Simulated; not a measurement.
C5H5In (SMILES [In+].c1cc[cH-]c1), singlet, geometry from GFN2-xTB (such geometries of metal compounds can be far from the true shape) (all electrons, no relativity); HF/STO-3G run with an electronic-structure code.

The input:
Input:
```yaml
crystal:
  periodic: [false, false, false]
  atoms:
    - {symbol: In, position_ang: [0.67888364, 0.06652861, -0.69612071]}
    - {symbol: C, position_ang: [-0.46143151, -1.12339563, 1.33101063]}
    - {symbol: C, position_ang: [-1.46846475, -0.97907176, 0.36270627]}
    - {symbol: C, position_ang: [-1.74447993, 0.39106146, 0.22447001]}
    - {symbol: C, position_ang: [-0.90803345, 1.09352650, 1.10733967]}
    - {symbol: C, position_ang: [-0.11506591, 0.15754054, 1.79121939]}
    - {symbol: H, position_ang: [-0.10797184, -2.05865723, 1.74028790]}
    - {symbol: H, position_ang: [-2.02090592, -1.78450338, -0.09907782]}
    - {symbol: H, position_ang: [-2.54521715, 0.81816594, -0.36166782]}
    - {symbol: H, position_ang: [-0.95632523, 2.15255020, 1.31540836]}
    - {symbol: H, position_ang: [0.54997521, 0.37457570, 2.61448844]}
basis:
  gaussian:
    orbitals: STO-3G
    nuclear_model: gaussian
hamiltonian:
  xc: hf
```

Question: Predict the main parts of the log of this run.

Answer: 
```
Functional definition: HF
790 factors; integrals over basis functions are off by at most 7.2e-5 eV
mean field evaluation 1: about -159803.7123 eV, gradient 1.4e1 eV
mean field evaluation 2: about -159803.9765 eV, gradient 1.4e1 eV
mean field evaluation 4: about -159804.8297 eV, gradient 2.0e-1 eV
mean field evaluation 8: about -159804.8312 eV, gradient 3.5e-4 eV
mean field -159804.83115426 eV, -5872.7192253141 hartree, gradient 1.4e-5 eV, S^2 0.000000; 0 other end points of the search recorded, 0 dependent functions left out
reference -159804.83115426 eV, -5872.7192253141 hartree; 42, 42 occupied and 15, 15 virtual orbitals, 790 factors
Total energy: -159804.83115426 eV, -5872.7192253141 hartree
```
